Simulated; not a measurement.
Results of a calculation; reference values are marked as such.
Pm+, configuration [Xe] 4f(5/2: 5, 7/2: 0) 6s1.

Level of theory: Dirac Kohn-Sham, relativistic LDA (MacDonald-Vosko exchange, VWN5 correlation), spin-unpolarised, spherical densities, finite nucleus; Fermi nuclear charge, rms radius 4.962 fm (a radial shooting solver on a logarithmic mesh with Libxc functionals).

Energy parts (hartree):
part                       energy
total                 -10003.1043
kinetic                10780.4229
electron-nucleus      -24453.8684
Hartree                 3876.2597
exchange-correlation    -205.9185

Orbitals (lengths in bohr, moments of r in powers of bohr; r(max) is where P^2 peaks):
| orbital | occ. | eigenvalue (hartree) | <r^2> | r(max) | small-component weight |
|---|---|---|---|---|---|
| 1s1/2 | 2 | -1642.575 | 0.0007375 | 0.01485 | 5.09e-02 |
| 2s1/2 | 2 | -267.4899 | 0.01158 | 0.08427 | 1.12e-02 |
| 2p1/2 | 2 | -253.6403 | 0.008434 | 0.06387 | 1.12e-02 |
| 2p3/2 | 4 | -233.2745 | 0.009678 | 0.06939 | 1.05e-02 |
| 3s1/2 | 2 | -58.50391 | 0.07798 | 0.2396 | 3.48e-03 |
| 3p1/2 | 2 | -52.50559 | 0.07292 | 0.2263 | 3.43e-03 |
| 3p3/2 | 4 | -48.40856 | 0.08020 | 0.2382 | 3.22e-03 |
| 3d3/2 | 4 | -37.89025 | 0.06465 | 0.1899 | 3.11e-03 |
| 3d5/2 | 6 | -36.99751 | 0.06670 | 0.1932 | 3.05e-03 |
| 4s1/2 | 2 | -11.78338 | 0.3991 | 0.5535 | 1.10e-03 |
| 4p1/2 | 2 | -9.49424 | 0.4227 | 0.5596 | 1.03e-03 |
| 4p3/2 | 4 | -8.59436 | 0.4634 | 0.5852 | 9.53e-04 |
| 4d3/2 | 4 | -4.80824 | 0.5427 | 0.5983 | 7.97e-04 |
| 4d5/2 | 6 | -4.64771 | 0.5591 | 0.6067 | 7.78e-04 |
| 5s1/2 | 2 | -1.75761 | 2.344 | 1.291 | 2.32e-04 |
| 5p1/2 | 2 | -1.14225 | 3.018 | 1.414 | 1.82e-04 |
| 5p3/2 | 4 | -1.02113 | 3.381 | 1.490 | 1.63e-04 |
| 4f5/2 | 5 | -0.31732 | 1.502 | 0.6340 | 4.06e-04 |
| 6s1/2 | 1 | -0.31365 | 17.27 | 3.464 | 3.27e-05 |
| 4f7/2 | 0 | -0.29997 | 1.569 | 0.6394 | 3.97e-04 |

The highest occupied level is 6s1/2 at -8.535 eV. The electron density at the nucleus is 4.864e+05 e/bohr^3. The density falls to 0.001 e/bohr^3 at r = 4.56 bohr. Summed over all electrons, <r^2> = 59.42 bohr^2, which gives a Langevin (diamagnetic) susceptibility term of -47.1 x 10^-6 cm^3/mol. For comparison, the ionisation energy in NIST's Atomic Spectra Database is 10.94 eV (semi-empirical). In exact Kohn-Sham theory the highest level is minus the ionisation energy, but local and semilocal functionals leave it too shallow, through self-interaction and a potential that decays too fast; potentials with the right tail come closer.

Beside tabulated values, note that spin-unpolarised runs miss the spin-polarisation part of the exchange energy of open shells.

The calculation behind this needed 0.12 s (wall time) on one thread (processor not recorded).
